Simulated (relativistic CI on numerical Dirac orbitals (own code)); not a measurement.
## Po56+: computed level list

Method of calculation: Dirac-Coulomb-Breit CI, orbitals from a KLI potential per configuration, a model potential for QED, unscaled Slater integrals (own radial code, finite nucleus).

CI space (outside the closed core [Ne]): 3s²3p⁶3d¹⁰, 3s²3p⁶3d⁹4s, 3s²3p⁶3d⁹4p, 3s²3p⁶3d⁹4d, 3s²3p⁵3d¹⁰4s, 3s²3p⁶3d⁹4f, 3s²3p⁵3d¹⁰4p, 3s²3p⁶3d⁸4s², 3s²3p⁵3d¹⁰4d, 3s²3p⁶3d⁸4s4p, 3s3p⁶3d¹⁰4s, 3s²3p⁶3d⁹5s, 3s²3p⁵3d¹⁰4f, 3s²3p⁶3d⁸4p², 3s²3p⁶3d⁸4s4d, 3s²3p⁶3d⁹5p, 3s3p⁶3d¹⁰4p, 3s²3p⁵3d⁹4s², 3s²3p⁶3d⁸4p4d, 3s²3p⁶3d⁹5d, 3s²3p⁶3d⁹5f, 3s²3p⁵3d⁹4s4p, 3s²3p⁶3d⁹5g, 3s3p⁶3d¹⁰4d, 3s²3p⁶3d⁸4d², 3s²3p⁵3d⁹4p², 3s²3p⁵3d⁹4s4d, 3s3p⁶3d¹⁰4f, 3s3p⁶3d⁹4s², 3s²3p⁵3d¹⁰5s, 3s²3p⁴3d¹⁰4s², 3s²3p⁶3d⁹6s, 3s²3p⁵3d⁹4p4d, 3s²3p⁶3d⁹6p, 3s²3p⁵3d¹⁰5p, 3s²3p⁶3d⁹6d. Levels of other configurations are missing.

| No. | Configuration | Term | J | E (10³ cm⁻¹) | % | Next component (%) | jj configuration (%) |
| --- | --- | --- | --- | --- | --- | --- | --- |
| 1 | 3s²3p⁶3d¹⁰ | ¹S | 0 | 0.0 | 100 |  | closed (100) |
| 2 | 3s²3p⁶3d⁹4s | ³D | 3 | 17509.5 | 100 |  | 3d5/2^5 4s (100) |
| 3 | 3s²3p⁶3d⁹4s | ¹D | 2 | 17528.1 | 58 | 41 ³D | 3d5/2^5 4s (100) |
| 4 | 3s²3p⁶3d⁹4p | ³P° | 2 | 18493.5 | 51 | 34 ³D° | 3d5/2^5 4p1/2 (100) |
| 5 | 3s²3p⁶3d⁹4s | ³D | 1 | 18499.7 | 100 |  | 3d3/2^3 3d5/2^6 4s (100) |
| 6 | 3s²3p⁶3d⁹4p | ³F° | 3 | 18503.5 | 45 | 33 ¹F° | 3d5/2^5 4p1/2 (100) |
| 7 | 3s²3p⁶3d⁹4s | ³D | 2 | 18511.0 | 58 | 41 ¹D | 3d3/2^3 3d5/2^6 4s (100) |
| 8 | 3s²3p⁶3d⁹4p | ³F° | 2 | 19482.3 | 76 | 18 ¹D° | 3d3/2^3 3d5/2^6 4p1/2 (100) |
| 9 | 3s²3p⁶3d⁹4p | ³D° | 1 | 19517.4 | 50 | 31 ¹P° | 3d3/2^3 3d5/2^6 4p1/2 (100) |
| 10 | 3s²3p⁶3d⁹4p | ³F° | 4 | 20116.9 | 100 |  | 3d5/2^5 4p3/2 (100) |
| 11 | 3s²3p⁶3d⁹4p | ¹D° | 2 | 20134.8 | 49 | 39 ³P° | 3d5/2^5 4p3/2 (100) |
| 12 | 3s²3p⁶3d⁹4p | ¹P° | 1 | 20146.0 | 61 | 31 ³P° | 3d5/2^5 4p3/2 (99) |
| 13 | 3s²3p⁶3d⁹4p | ³D° | 3 | 20167.2 | 72 | 26 ¹F° | 3d5/2^5 4p3/2 (100) |
| 14 | 3s²3p⁶3d⁹4p | ³P° | 0 | 21076.7 | 100 |  | 3d3/2^3 3d5/2^6 4p3/2 (100) |
| 15 | 3s²3p⁶3d⁹4p | ³P° | 1 | 21117.9 | 49 | 43 ³D° | 3d3/2^3 3d5/2^6 4p3/2 (100) |
| 16 | 3s²3p⁶3d⁹4p | ³F° | 3 | 21121.0 | 53 | 40 ¹F° | 3d3/2^3 3d5/2^6 4p3/2 (100) |
| 17 | 3s²3p⁶3d⁹4p | ³D° | 2 | 21146.7 | 54 | 21 ¹D° | 3d3/2^3 3d5/2^6 4p3/2 (100) |
| 18 | 3s²3p⁶3d⁹4d | ³P | 1 | 21529.4 | 46 | 40 ³S | 3d5/2^5 4d3/2 (98) |
| 19 | 3s²3p⁶3d⁹4d | ³G | 4 | 21576.0 | 51 | 41 ¹G | 3d5/2^5 4d3/2 (100) |
| 20 | 3s²3p⁶3d⁹4d | ³D | 2 | 21590.6 | 50 | 29 ³P | 3d5/2^5 4d3/2 (99) |
| 21 | 3s²3p⁶3d⁹4d | ³F | 3 | 21614.2 | 49 | 22 ¹F | 3d5/2^5 4d3/2 (100) |
| 22 | 3s²3p⁶3d⁹4d | ¹P | 1 | 21889.8 | 57 | 24 ³S | 3d5/2^5 4d5/2 (99) |
| 23 | 3s²3p⁶3d⁹4d | ³G | 5 | 21906.4 | 100 |  | 3d5/2^5 4d5/2 (100) |
| 24 | 3s²3p⁶3d⁹4d | ³D | 3 | 21946.2 | 60 | 36 ¹F | 3d5/2^5 4d5/2 (100) |
| 25 | 3s²3p⁶3d⁹4d | ¹D | 2 | 21958.3 | 48 | 43 ³P | 3d5/2^5 4d5/2 (99) |
| 26 | 3s²3p⁶3d⁹4d | ³F | 4 | 21964.6 | 81 | 19 ¹G | 3d5/2^5 4d5/2 (100) |
| 27 | 3s²3p⁶3d⁹4d | ³P | 0 | 22149.3 | 81 | 19 ¹S | 3d5/2^5 4d5/2 (82) |
| 28 | 3s²3p⁵3d¹⁰4s | ³P° | 2 | 22212.3 | 99 |  | 3p3/2^3 4s (99) |
| 29 | 3s²3p⁵3d¹⁰4s | ¹P° | 1 | 22244.9 | 66 | 34 ³P° | 3p3/2^3 4s (100) |
| 30 | 3s²3p⁶3d⁹4d | ³D | 1 | 22556.9 | 53 | 38 ¹P | 3d3/2^3 3d5/2^6 4d3/2 (99) |
| 31 | 3s²3p⁶3d⁹4d | ³G | 3 | 22559.9 | 83 | 16 ¹F | 3d3/2^3 3d5/2^6 4d3/2 (100) |
| 32 | 3s²3p⁶3d⁹4d | ³F | 2 | 22616.6 | 66 | 30 ¹D | 3d3/2^3 3d5/2^6 4d3/2 (100) |
| 33 | 3s²3p⁶3d⁹4d | ³P | 1 | 22880.9 | 52 | 26 ³S | 3d3/2^3 3d5/2^6 4d5/2 (99) |
| 34 | 3s²3p⁶3d⁹4d | ³G | 4 | 22912.1 | 49 | 40 ¹G | 3d3/2^3 3d5/2^6 4d5/2 (100) |
| 35 | 3s²3p⁶3d⁹4d | ³D | 2 | 22929.8 | 49 | 24 ³P | 3d3/2^3 3d5/2^6 4d5/2 (100) |
| 36 | 3s²3p⁶3d⁹4d | ¹S | 0 | 22943.2 | 79 | 19 ³P | 3d3/2^3 3d5/2^6 4d3/2 (81) |
| 37 | 3s²3p⁶3d⁹4d | ³F | 3 | 22948.8 | 51 | 26 ¹F | 3d3/2^3 3d5/2^6 4d5/2 (100) |
| 38 | 3s²3p⁵3d¹⁰4p | ³P | 1 | 23204.8 | 49 | 31 ³S | 3p3/2^3 4p1/2 (98) |
| 39 | 3s²3p⁵3d¹⁰4p | ³D | 2 | 23210.0 | 50 | 33 ¹D | 3p3/2^3 4p1/2 (99) |
| 40 | 3s²3p⁶3d⁹4f | ³P° | 0 | 23364.3 | 100 |  | 3d5/2^5 4f5/2 (100) |
| 41 | 3s²3p⁶3d⁹4f | ³P° | 1 | 23397.0 | 71 | 29 ³D° | 3d5/2^5 4f5/2 (93) |
| 42 | 3s²3p⁶3d⁹4f | ³H° | 5 | 23433.5 | 52 | 44 ¹H° | 3d5/2^5 4f5/2 (100) |
| 43 | 3s²3p⁶3d⁹4f | ³D° | 2 | 23447.3 | 56 | 22 ³F° | 3d5/2^5 4f5/2 (95) |
| 44 | 3s²3p⁶3d⁹4f | ³F° | 3 | 23477.2 | 56 | 21 ³D° | 3d5/2^5 4f5/2 (96) |
| 45 | 3s²3p⁶3d⁹4f | ³G° | 4 | 23486.4 | 51 | 25 ¹G° | 3d5/2^5 4f5/2 (100) |
| 46 | 3s²3p⁶3d⁹4f | ³H° | 6 | 23516.6 | 100 |  | 3d5/2^5 4f7/2 (100) |
| 47 | 3s²3p⁶3d⁹4f | ¹D° | 2 | 23531.0 | 56 | 25 ³P° | 3d5/2^5 4f7/2 (95) |
| 48 | 3s²3p⁶3d⁹4f | ³F° | 4 | 23574.9 | 63 | 34 ¹G° | 3d5/2^5 4f7/2 (100) |
| 49 | 3s²3p⁶3d⁹4f | ³G° | 5 | 23590.0 | 83 | 15 ¹H° | 3d5/2^5 4f7/2 (100) |
| 50 | 3s²3p⁶3d⁹4f | ¹F° | 3 | 23596.1 | 50 | 41 ³D° | 3d5/2^5 4f7/2 (96) |
| 51 | 3s²3p⁶3d⁹4f | ³D° | 1 | 23756.2 | 48 | 33 ¹P° | 3d5/2^5 4f7/2 (86) |
| 52 | 3s²3p⁶3d⁹4f | ³H° | 4 | 24420.2 | 85 | 13 ¹G° | 3d3/2^3 3d5/2^6 4f5/2 (99) |
| 53 | 3s²3p⁶3d⁹4f | ³F° | 2 | 24442.1 | 43 | 41 ¹D° | 3d3/2^3 3d5/2^6 4f5/2 (93) |
| 54 | 3s²3p⁶3d⁹4f | ³G° | 3 | 24493.9 | 71 | 24 ¹F° | 3d3/2^3 3d5/2^6 4f5/2 (99) |
| 55 | 3s²3p⁶3d⁹4f | ³D° | 2 | 24505.2 | 42 | 40 ³P° | 3d3/2^3 3d5/2^6 4f7/2 (93) |
| 56 | 3s²3p⁶3d⁹4f | ³H° | 5 | 24532.3 | 46 | 41 ¹H° | 3d3/2^3 3d5/2^6 4f7/2 (100) |
| 57 | 3s²3p⁶3d⁹4f | ³F° | 3 | 24564.4 | 41 | 37 ³D° | 3d3/2^3 3d5/2^6 4f7/2 (99) |
| 58 | 3s²3p⁶3d⁹4f | ³G° | 4 | 24577.6 | 46 | 29 ¹G° | 3d3/2^3 3d5/2^6 4f7/2 (99) |
| 59 | 3s²3p⁶3d⁹4f | ¹P° | 1 | 24676.1 | 67 | 23 ³D° | 3d3/2^3 3d5/2^6 4f5/2 (92) |
| 60 | 3s²3p⁵3d¹⁰4p | ³D | 3 | 24817.9 | 100 |  | 3p3/2^3 4p3/2 (100) |
| 61 | 3s²3p⁵3d¹⁰4p | ¹P | 1 | 24819.4 | 56 | 36 ³S | 3p3/2^3 4p3/2 (100) |
| 62 | 3s²3p⁵3d¹⁰4p | ³P | 2 | 24868.6 | 67 | 33 ¹D | 3p3/2^3 4p3/2 (100) |
| 63 | 3s²3p⁵3d¹⁰4p | ¹S | 0 | 25056.1 | 61 | 37 ³P | 3p3/2^3 4p3/2 (98) |
| 64 | 3s²3p⁵3d¹⁰4d | ³P° | 0 | 26230.8 | 99 | 1 3s²3p⁵3d¹⁰4s ³P° | 3p3/2^3 4d3/2 (99) |
| 65 | 3s²3p⁵3d¹⁰4d | ³P° | 1 | 26275.6 | 61 | 35 ³D° | 3p3/2^3 4d3/2 (98) |
| 66 | 3s²3p⁵3d¹⁰4d | ³F° | 3 | 26284.9 | 53 | 41 ¹F° | 3p3/2^3 4d3/2 (100) |
| 67 | 3s²3p⁵3d¹⁰4d | ³D° | 2 | 26316.8 | 54 | 18 ³F° | 3p3/2^3 4d3/2 (100) |
| 68 | 3s²3p⁵3d¹⁰4d | ³F° | 4 | 26617.5 | 100 |  | 3p3/2^3 4d5/2 (100) |
| 69 | 3s²3p⁵3d¹⁰4d | ¹P° | 1 | 26637.0 | 63 | 21 ³P° | 3p3/2^3 4d5/2 (97) |
| 70 | 3s²3p⁵3d¹⁰4d | ¹D° | 2 | 26638.5 | 48 | 41 ³P° | 3p3/2^3 4d5/2 (100) |

Energies count from the lowest computed level; ° marks odd parity. Filled j subshells are mostly left out of the jj labels.

The mean weight of the leading LS term, summed over parents, in these 70 levels is 65 %, and that of the leading jj configuration (from the same eigenvectors) 98 %, so the LS labels are nominal.

At this charge energies of transitions that change n are usually good to better than 1 %, and those within a shell (Δn = 0) to a few per cent.

LS names give the leading component of a level, which can be under half, so a name can repeat, a term be missing and a line seem to break the LS rules.

Run time: the calculation behind this took 4.7 s of wall time on one thread (processor not recorded).
